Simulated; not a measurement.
Reactions of `BC(C)=CC`.

Isolated molecules relaxed with PBE0-D4/def2-TZVP; ΔE leaves out vibrations. CBS: MP2 limit from def2 TZ/QZ plus the TZ coupled-cluster correction, frozen cores. Double bonds are as drawn, so ΔE can hold a change between cis and trans. For Br, Ga, Se outer-core shells are correlated without core-valence functions, which leaves a few kJ/mol of doubt a bond. Scalar relativity is left out up to krypton. Each species was taken in one conformer, which may not be the lowest. Close contacts that the SMILES don't draw, and that count in the energies: Br···B 2.32 Å in `BCBr`.

**Question.** Order these by ΔE at CCSD(T)/CBS, lowest first. (Estimate.)
A. `B/C(C)=C/C` + `BrCBr` → `BCBr` + `C/C=C(\C)Br`
B. `B/C(C)=C/C` + `C#CC(=C)C` → `C=C(C)C#CC` + `BC(=C)C`
C. `B/C(C)=C/C` + `C[O][GaH][OH]` → `C[O][GaH][O]C` + `B/C=C/C`
D. `B/C(C)=C/C` + `CCCN` → `CCCNC` + `BC(=C)C`
E. `B/C(C)=C/C` + `CO[SiH2][SeH]` → `CO[SiH2][Se]C` + `B/C=C/C`

**Answer.** A (-5.3 kcal/mol), B (-2.4 kcal/mol), E (-0.1 kcal/mol), D (+9.7 kcal/mol), C (+14.8 kcal/mol).

Largest T1 diagnostic: 0.015, for `C[O][GaH][OH]`.

Wall times of runs on species here: PBE0-D4/def2-TZVP vibrational analysis (10 runs), 26 s to 4.1 min each. They ran on 2 to 4 threads of various AMD EPYC, Arm Neoverse and Intel Xeon processors, plus one NVIDIA H100 GPU for one of the runs. Shared hosts and GPUs; development build.
